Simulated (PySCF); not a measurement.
**[Ni(OH)2] (charge 0, multiplicity 3)**

Method: r2SCAN-D4/def2-TZVP // r2SCAN-D4/def2-SVP in PySCF.

```
Quantity                                                                             Value
------------------------------------------------------------  ----------------------------
highest occupied spin orbital                                                     -6.41 eV
dipole moment                                                                       1.17 D
mean distance from the central atom to its bonded neighbours                       1.718 Å
coordination number                                                                      2
charge on the central atom (Mulliken)                                               0.68 e
charge on the central atom (meta-Löwdin)                                            1.00 e
spin population on the central atom (Mulliken)                                        1.46
total energy                                                                 -1659.9975 Ha
cost                                                          very roughly 11 core-minutes
```

```xyz
5

Ni     0.0466    -0.1117    -0.1213
O     -1.3859    -1.0588    -0.0850
H     -2.3055    -0.8533     0.1072
O      1.3186     1.0267    -0.3122
H      1.6516     1.5200    -1.0676
```
Charge 0, spin multiplicity 3.
